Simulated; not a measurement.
Q: Species: Sg14+. Configuration: [Rn] 5f6. Method: scalar-relativistic Kohn-Sham, PBEsol, spin-polarised, spherical densities, finite nucleus; open shells are filled with parallel spins first (spin-orbit coupling, left out, can overturn this in heavy ions); Fermi nuclear charge, rms radius 5.97 fm (estimated from 0.836 A^(1/3) + 0.57 fm); computed with a radial shooting solver on a logarithmic mesh with Libxc functionals. Some entries of the table are withheld. Estimate them.

| orbital | occ. | eigenvalue (eV) | <r> (bohr) |
|---|---|---|---|
| 1s down | 1 | -165943.4 | 0.01087 |
| 1s up | 1 | -165943.4 | 0.01087 |
| 2s up | 1 | -33132.79 | 0.04560 |
| 2s down | 1 | -33132.71 | 0.04560 |
| 2p up | 3 | -25897.13 | 0.04466 |
| 2p down | 3 | -25897.04 | 0.04466 |
| 3s up | 1 | -8957.965 | 0.1184 |
| 3s down | 1 | -8956.368 | 0.1184 |
| 3p up | 3 | -7009.532 | 0.1263 |
| 3p down | 3 | -7007.795 | 0.1263 |
| 3d up | 5 | -5681.952 | 0.1159 |
| 3d down | 5 | -5680.537 | 0.1159 |
| 4s up | 1 | -2685.234 | 0.2529 |
| 4s down | 1 | -2684.177 | 0.2529 |
| 4p up | 3 | -2052.015 | 0.2794 |
| 4p down | 3 | -2051.094 | 0.2793 |
| 4d up | 5 | -1546.052 | 0.2883 |
| 4d down | 5 | -1545.004 | 0.2882 |
| 4f up | 7 | -1056.017 | 0.2754 |
| 4f down | 7 | -1054.442 | 0.2753 |
| 5s up | 1 | -869.7905 | 0.5021 |
| 5s down | 1 | -865.2599 | 0.5011 |
| 5p up | 3 | -659.1108 | 0.5701 |
| 5p down | 3 | -653.6558 | 0.5693 |
| 5d up | 5 | -475.1179 | (1) |
| 5d down | 5 | -469.3170 | (2) |
| 6s up | 1 | -339.9310 | 0.9677 |
| 6s down | 1 | -336.0092 | 0.9735 |
| 5f up | 6 | -300.2349 | 0.7388 |
| 5f down | 0 | -294.6266 | 0.7420 |
| 6p up | 3 | (3) | 1.118 |
| 6p down | 3 | (4) | 1.126 |

A: 
(1) 5d up <r> (bohr): 0.6376
(2) 5d down <r> (bohr): 0.6374
(3) 6p up eigenvalue (eV): -271.4094
(4) 6p down eigenvalue (eV): -268.7032

The run behind this took 0.44 s of wall time on one thread (processor not recorded).
